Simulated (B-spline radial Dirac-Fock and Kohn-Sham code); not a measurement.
## X-ray scattering factor of U⁷⁷⁺

System: the U⁷⁷⁺ ion, [Ne] 3s2 3p3.

Input file task.json (cfg lists n, l and occupation; rrms is the nuclear radius in fm):

```json
{"items": [{
  "Z": 92,
  "q": 77,
  "cfg": [[1, 0, 2], [2, 0, 2], [2, 1, 6], [3, 0, 2], [3, 1, 3]],
  "A": 238,
  "rrms": 5.8571,
  "do": ["scatter"],
  "s": [0.0, 0.05, 0.1, 0.15, 0.2, 0.25, 0.3, 0.35, 0.4, 0.45, 0.5, 0.6, 0.7, 0.8, 0.9, 1.0, 1.1, 1.2, 1.4, 1.6, 1.8, 2.0, 2.5, 3.0, 3.5, 4.0, 5.0, 6.0],
  "pz": [0, 0.1, 0.14, 0.2, 0.28, 0.39, 0.55, 0.77, 1.1, 1.5, 2.1, 3.0, 4.2, 5.9, 8.4, 12.0, 17.0, 23.0, 33.0, 46.0, 64.0],
  "hv_scatter": [1000, 2000, 10000, 20000, 30000, 100000, 200000, 1000000]
}]}
```

Run with: `python xray_run.py task.json out`

Level of theory: relativistic Hartree-Fock (Dirac-Fock) wave functions, averaged over the configuration; a radial finite-basis atomic code. f₀ is the Fourier transform of the spherical electron density, S the Waller-Hartree incoherent function, and s = sin θ/λ.

```
s (Å⁻¹)      f₀      S
      0  15.000  0.000
   0.05  14.997  0.003
    0.1  14.990  0.013
   0.15  14.977  0.029
    0.2  14.959  0.051
   0.25  14.936  0.080
    0.3  14.909  0.115
   0.35  14.876  0.156
    0.4  14.838  0.203
   0.45  14.796  0.255
    0.5  14.749  0.314
    0.6  14.641  0.447
    0.7  14.515  0.600
    0.8  14.372  0.772
    0.9  14.214  0.962
      1  14.040  1.166
    1.1  13.853  1.383
    1.2  13.654  1.610
    1.4  13.223  2.090
    1.6  12.758  2.590
    1.8  12.270  3.095
      2  11.769  3.593
    2.5  10.518  4.760
      3   9.358  5.764
    3.5   8.354  6.605
      4   7.520  7.315
      5   6.283  8.480
      6   5.393  9.448
```

f₀ starts at the number of electrons, 15, and has fallen to half at s ≈ 4.02 Å⁻¹. The sum of ⟨r²⟩ over the electrons is 0.1385 bohr².

Values without a named source are computed, but for edge energies of neutral atoms, which are taken from tables.
